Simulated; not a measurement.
Species: the rhenium ion Re4+. Configuration: [Xe] 4f14 5d3 (the NIST ground configuration). Calculated with a radial shooting solver on a logarithmic mesh with Libxc functionals: Dirac Kohn-Sham, exchange-only PBE, spin-unpolarised, spherical densities, point nucleus; open shells fill j = l - 1/2 first.

Spin-orbit splittings of the eigenvalues, e(l+1/2) - e(l-1/2), with zeta = 2 splitting/(2l+1) and mean radii in bohr:

shell	occ.	splitting (eV)	zeta (eV)	<r> j=l-1/2	<r> j=l+1/2
2p	6	1440	960.0	0.06246	0.07054
3p	6	312.7	208.5	0.1870	0.2019
3d	10	67.88	27.15	0.1765	0.1811
4p	6	72.98	48.65	0.4450	0.4785
4d	10	13.48	5.393	0.4934	0.5048
4f	14	2.518	0.7193	0.5745	0.5831
5p	6	11.35	7.564	1.122	1.216
5d	3	1.208	0.4831	1.595	1.635
5f	0	0.04323	0.01235	3.369	3.383
6p	0	1.934	1.289	2.739	2.902

The run behind this took 0.22 s on one thread (processor not recorded).
